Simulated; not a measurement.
Results of a calculation; reference values are marked as such.
Ionisation ladder of arsenic, from As22+ to As32+. Each ion is in the ground configuration listed by NIST, and IE = E(next ion) - E(this ion), with E = 0 for the bare nucleus. Level of theory: non-relativistic Kohn-Sham, LDA (Slater exchange, Perdew-Wang correlation), spin-unpolarised, spherical densities, point nucleus (a radial shooting solver on a logarithmic mesh with Libxc functionals).

species  configuration  E (hartree)  IE, Delta-SCF (eV)  -e(HOMO) (eV)  HOMO  IE, NIST (eV)       kind  error (eV)
As22+         [Ne] 3s1  -1935.76145              943.72         923.14    3s         956.79  semi-emp.       -13.1
As23+             [Ne]  -1901.08046              2355.7         2290.5    2p           2357  semi-emp.        -1.2
As24+     [He] 2s2 2p5  -1814.50970              2487.7         2421.3    2p           2486  semi-emp.        +1.7
As25+     [He] 2s2 2p4  -1723.08965              2621.9         2554.4    2p           2626  semi-emp.        -4.1
As26+     [He] 2s2 2p3  -1626.73685              2758.2         2689.7    2p           2766  semi-emp.        -7.8
As27+     [He] 2s2 2p2  -1525.37631              2896.1         2826.9    2p           2938  semi-emp.       -41.9
As28+     [He] 2s2 2p1  -1418.94655              3035.0         2965.5    2p           3088  semi-emp.       -53.1
As29+         [He] 2s2  -1307.41076              3231.6         3173.8    2s           3287  semi-emp.       -55.4
As30+         [He] 2s1  -1188.65021              3341.2         3288.7    2s         3411.6     theory       -70.4
As31+             [He]  -1065.86156             14272.9        14027.1    1s        14447.7     theory      -174.8
As32+              1s1   -541.34362             14730.7        14514.8    1s        15028.9     theory      -298.2

Reference values: NIST Atomic Spectra Database (exp. = measured, semi-emp. = semi-empirical, theory = theoretical value adopted there). The ionisation energy per charge of the ion left behind rises most, in proportion, at As31+ ([He]), from 107.78 to 446.03 eV. Against the entries that are not theoretical the mean signed error is -0.8 % and the largest -1.7 %. Relativity is left out here; it binds the outer s electron of As32+ more strongly by about 230 eV or 1.5 % (one-electron estimate). Spin polarisation and multiplet splitting are left out, so open shells lie too high by an amount that depends on their filling.

Beside tabulated values, note that spin-unpolarised runs miss the spin-polarisation part of the exchange energy of open shells.

Cost: 11 timed runs behind this took 0.03 to 0.06 s of wall time each (median 0.05 s), on one thread (processor not recorded).
